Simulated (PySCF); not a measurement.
PySCF was given this input:
```python
from pyscf import gto, scf, mp

mol = gto.Mole()
mol.atom = '''
    O     1.38992049   -0.28176098   -0.58148330
    S    -0.13445586    0.02400851    0.02026324
    O     0.12119981   -0.01438956    1.45858623
    O    -0.97063154   -1.05348789   -0.46961795
    O    -0.49393968    1.33543365   -0.48378888
    H     1.77890124   -0.27049776    0.28621944
'''
mol.basis = '3-21g'
mol.charge = -1
mol.verbose = 4
mol.build()

mf = scf.RHF(mol)
mf.kernel()

pt = mp.MP2(mf)
pt.kernel()
print('E(MP2) = %.10f' % pt.e_tot)
```

Problem. What is the computed SCF-reference HOMO energy (MP2/3-21G in PySCF)?

Solution. -6.41 eV

Problem. Give the total energy at the level MP2/3-21G.

Solution. -694.2503 Eh

Problem. Predict the nuclear repulsion energy, which depends only on the geometry and not on the method or basis.

Solution. 277.0386 Eh

Problem. What SCF-reference HOMO-LUMO gap does MP2/3-21G give?

Solution. 18.38 eV. The LUMO lies above zero, so it is unbound, and 3-21G has no diffuse functions: the gap is set by the small basis and would shrink with diffuse functions.
